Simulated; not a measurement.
Relaxation path of H8O2Si3 (intended: SMILES O[Si@@H]([SiH3])O[SiH3]) (force-field geometry of the drawing). Method: PBE0/def2-TZVP, restricted.

```xyz
13

O      0.6546     2.4170    -0.5091
Si     0.1400     0.7852    -0.3808
Si     1.9486    -0.5269    -0.2886
O     -0.7894     0.6028     1.0591
Si    -1.8118    -0.7612     0.8185
H     -0.1838     2.9363    -0.5994
H     -0.6411     0.4523    -1.5855
H      2.7390    -0.1827     0.9023
H      2.7620    -0.3212    -1.4960
H      1.5319    -1.9347    -0.2117
H     -1.0099    -1.9672     0.5580
H     -2.7338    -0.5152    -0.3020
H     -2.6063    -0.9847     2.0352
```
Charge 0, spin multiplicity 1.

Energy above the end point at the optimiser's evaluations (trial steps that it rejected included):

```
evaluation | kcal/mol
        1 | ############################## 14.84
        3 | ###### 2.97
        5 | # 0.58
        7 |  0.17
        9 |  0.09
       11 |  0.07
       13 |  0.05
       15 |  0.03
       17 |  0.02
       19 |  0.01
       21 |  0.01
       23 |  0.01
       25 |  0.00
       27 |  0.02
       29 |  0.00
       31 |  0.00
       33 |  0.00
       35 |  0.00
       37 |  0.00
       39 |  0.00
```

Distances along the way (Å):

```tsv
evaluation	Si2–Si3	Si2–O4	O4–Si5
1	2.24	1.72	1.72
8	2.34	1.64	1.63
16	2.34	1.64	1.63
23	2.34	1.64	1.63
31	2.34	1.64	1.63
39	2.34	1.64	1.63
```

Outcome: the intended bonds are there; very flat minimum (lowest mode 20 cm⁻¹; its symmetry is not resolved) (C1). Another start of this set ends 0.37 kcal/mol lower at this level (same bonds; that end against this one: another conformation, O–Si–O–Si torsions 72° against 124°; C1).
